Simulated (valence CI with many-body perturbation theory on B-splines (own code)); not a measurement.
**Mt XXIX: M1 decay**

Computed by relativistic CI+MBPT: three valence electrons over a frozen Dirac-Fock core [Xe] 4f14 5d10, radial functions for each j: 7 s, 7 p, 7 d, 7 f, 4 g, 2 h, with the one-electron correlation potential Σ1 (screened to all orders), the two-electron term Σ2, the three-electron term Σ3, Breit, model QED; selected single and double excitations, second order for the rest, scaled by the run's own slope (own B-spline code, finite nucleus).

No measured spectrum was set against this ion. As an estimate, large intervals hold to a few tenths of a per cent, small ones and those within an open d or f shell to about a per cent. Excitations out of the core, of the other parity, are not computed and may begin above about 150 eV (a cautious bound); beyond it only levels of the ground parity were kept, without lifetimes. The start configuration was taken from a lighter ion of the sequence.

Lines 51 to 100 of 120 in falling wavelength, among levels below 149.86 eV, chosen from the decays that carry over 1 % of a level's rate. Wavelengths and rates use the calculated energies. Weak lines are less certain than strong ones. Lines between different terms over intervals too small for the method are left out, as are lines whose strength nearly cancels.

Levels are named by their leading jj configuration (3d3/2^4 stands for four electrons in 3d with j = 3/2), which in mixed levels can hold well under half, so a name can repeat and another be missing. Letters in brackets count levels of one name in rising energy.

| λ vac (Å) | Upper | Lower | Type | A (s⁻¹) | Branch % |
| --- | --- | --- | --- | --- | --- |
| 1866 | (5f7/2^2 6s) J=9/2 | (5f5/2 5f7/2 6s) J=9/2 [b] | M1 | 1.25e+03 | 1.8 |
| 1830 | (5f5/2 5f7/2^2) J=7/2 [a] | (5f5/2^2 5f7/2) J=5/2 [a] | M1 | 3.21e+03 | 21.1 |
| 1813 | (5f5/2 5f7/2^2) J=5/2 [a] | (5f5/2^2 5f7/2) J=7/2 [b] | M1 | 4.88e+02 | 5.0 |
| 1810 | (5f5/2 5f7/2^2) J=13/2 [b] | (5f5/2^2 5f7/2) J=11/2 [b] | M1 | 7.22e+02 | 34.8 |
| 1802 | (5f5/2 5f7/2^2) J=15/2 | (5f5/2^2 5f7/2) J=13/2 | M1 | 1.66e+03 | 58.5 |
| 1769 | (5f5/2 5f7/2 6s) J=5/2 [a] | (5f5/2^2 6s) J=3/2 | M1 | 2.24e+03 | 3.4 |
| 1758 | (5f5/2 5f7/2^2) J=9/2 [b] | (5f5/2^2 5f7/2) J=7/2 [b] | M1 | 2.95e+03 | 16.4 |
| 1754 | (5f7/2^3) J=11/2 | (5f5/2 5f7/2^2) J=9/2 [b] | M1 | 2.04e+03 | 4.6 |
| 1752 | (5f5/2 5f7/2^2) J=11/2 [a] | (5f5/2^2 5f7/2) J=13/2 | M1 | 2.61e+02 | 7.1 |
| 1704 | (5f5/2 5f7/2^2) J=3/2 [a] | (5f5/2^2 5f7/2) J=3/2 [a] | M1 | 4.01e+03 | 32.5 |
| 1703 | (5f7/2^2 6s) J=5/2 | (5f5/2 5f7/2 6s) J=5/2 [b] | M1 | 2.55e+03 | 1.2 |
| 1696 | (5f7/2^3) J=3/2 | (5f5/2 5f7/2^2) J=5/2 [a] | M1 | 2.40e+03 | 10.3 |
| 1691 | (5f5/2 5f7/2^2) J=3/2 [a] | (5f5/2^2 5f7/2) J=5/2 [a] | M1 | 6.13e+02 | 5.0 |
| 1671 | (5f5/2 5f7/2^2) J=3/2 [b] | (5f5/2^2 5f7/2) J=3/2 [b] | M1 | 1.44e+03 | 1.4 |
| 1666 | (5f5/2 5f7/2^2) J=3/2 [b] | (5f5/2^2 5f7/2) J=1/2 | M1 | 2.67e+03 | 2.5 |
| 1663 | (5f5/2 5f7/2^2) J=9/2 [a] | (5f5/2^2 5f7/2) J=9/2 [a] | M1 | 3.42e+03 | 36.9 |
| 1641 | (5f5/2 5f7/2 6s) J=9/2 [a] | (5f5/2^2 6s) J=7/2 | M1 | 2.64e+03 | 29.9 |
| 1629 | (5f7/2^2 6s) J=9/2 | (5f5/2 5f7/2 6s) J=7/2 [a] | M1 | 1.41e+03 | 2.0 |
| 1619 | (5f7/2^3) J=9/2 | (5f5/2 5f7/2^2) J=11/2 [a] | M1 | 7.45e+02 | 1.4 |
| 1610 | (5f5/2 5f7/2^2) J=13/2 [a] | (5f5/2^2 5f7/2) J=11/2 [a] | M1 | 5.75e+03 | 91.9 |
| 1583 | (5f5/2 5f7/2 6s) J=7/2 [a] | (5f5/2^2 6s) J=7/2 | M1 | 3.99e+02 | 1.2 |
| 1581 | (5f7/2^2 6s) J=7/2 | (5f5/2 5f7/2 6s) J=5/2 [a] | M1 | 2.20e+03 | 1.0 |
| 1566 | (5f5/2^2 5f7/2) J=9/2 [a] | (5f5/2^3) J=9/2 | M1 | 2.47e+03 | 98.0 |
| 1563 | (5f7/2^3) J=9/2 | (5f5/2 5f7/2^2) J=7/2 [a] | M1 | 2.02e+03 | 3.7 |
| 1540 | (5f5/2 5f7/2^2) J=13/2 [b] | (5f5/2^2 5f7/2) J=15/2 | M1 | 2.86e+02 | 13.8 |
| 1538 | (5f5/2 5f7/2^2) J=5/2 [a] | (5f5/2^2 5f7/2) J=7/2 [a] | M1 | 9.35e+02 | 9.5 |
| 1537 | (5f5/2 5f7/2^2) J=11/2 [a] | (5f5/2^2 5f7/2) J=9/2 [a] | M1 | 2.01e+03 | 54.6 |
| 1499 | (5f7/2^3) J=9/2 | (5f5/2 5f7/2^2) J=9/2 [a] | M1 | 2.39e+03 | 4.4 |
| 1499 | (5f5/2 5f7/2^2) J=9/2 [b] | (5f5/2^2 5f7/2) J=7/2 [a] | M1 | 2.83e+02 | 1.6 |
| 1496 | (5f5/2 5f7/2^2) J=5/2 [a] | (5f5/2^2 5f7/2) J=3/2 [a] | M1 | 1.10e+03 | 11.1 |
| 1489 | (5f7/2^3) J=3/2 | (5f5/2 5f7/2^2) J=3/2 [a] | M1 | 4.03e+03 | 17.3 |
| 1489 | (5f7/2^3) J=15/2 | (5f5/2 5f7/2^2) J=13/2 [a] | M1 | 4.79e+03 | 64.8 |
| 1488 | (5f5/2 5f7/2^2) J=5/2 [b] | (5f5/2^2 5f7/2) J=3/2 [b] | M1 | 1.33e+03 | 3.8 |
| 1486 | (5f5/2 5f7/2^2) J=5/2 [a] | (5f5/2^2 5f7/2) J=5/2 [a] | M1 | 3.85e+02 | 3.9 |
| 1484 | (5f5/2 5f7/2 6s) J=5/2 [b] | (5f5/2^2 6s) J=5/2 | M1 | 1.96e+03 | 2.2 |
| 1484 | (5f7/2^2 6s) J=13/2 | (5f5/2 5f7/2 6s) J=11/2 [a] | M1 | 3.27e+03 | 3.4 |
| 1478 | (5f5/2 5f7/2^2) J=5/2 [b] | (5f5/2^2 5f7/2) J=5/2 [b] | M1 | 2.79e+03 | 7.9 |
| 1473 | (5f5/2^2 5f7/2) J=5/2 [b] | (5f5/2^3) J=3/2 | M1 | 1.07e+03 | 38.8 |
| 1468 | (5f5/2^2 5f7/2) J=1/2 | (5f5/2^3) J=3/2 | M1 | 1.89e+03 | 68.7 |
| 1464 | (5f5/2^2 5f7/2) J=3/2 [b] | (5f5/2^3) J=3/2 | M1 | 5.12e+01 | 2.7 |
| 1457 | (5f5/2 5f7/2^2) J=17/2 | (5f5/2^2 5f7/2) J=15/2 | M1 | 1.59e+03 | 93.9 |
| 1454 | (5f7/2^3) J=5/2 | (5f5/2^2 5f7/2) J=7/2 [c] | M1 | 1.74e+03 | 1.7 |
| 1446 | (5f7/2^3) J=11/2 | (5f5/2 5f7/2^2) J=11/2 [a] | M1 | 1.16e+03 | 2.6 |
| 1408 | (5f5/2 5f7/2 6s) J=9/2 [b] | (5f5/2^2 6s) J=7/2 | M1 | 1.26e+03 | 1.1 |
| 1398 | (5f5/2 5f7/2^2) J=9/2 [c] | (5f5/2^2 5f7/2) J=9/2 [b] | M1 | 7.12e+02 | 3.5 |
| 1370 | (5f5/2 5f7/2^2) J=1/2 | (5f5/2^2 5f7/2) J=3/2 [a] | M1 | 2.99e+02 | 2.0 |
| 1349 | (5f7/2^3) J=11/2 | (5f5/2 5f7/2^2) J=9/2 [a] | M1 | 1.68e+03 | 3.8 |
| 1348 | (5f5/2 5f7/2 6s) J=3/2 [a] | (5f5/2^2 6s) J=3/2 | M1 | 1.50e+03 | 1.8 |
| 1346 | (5f5/2 5f7/2^2) J=11/2 [b] | (5f5/2^2 5f7/2) J=13/2 | M1 | 2.75e+02 | 2.3 |
| 1345 | (5f5/2^2 5f7/2) J=7/2 [a] | (5f5/2^3) J=9/2 | M1 | 5.68e+02 | 87.3 |

Time and hardware: the calculation behind this took 81 s of wall time on one thread of Intel Xeon at 2.3 GHz. The host was shared with other jobs.
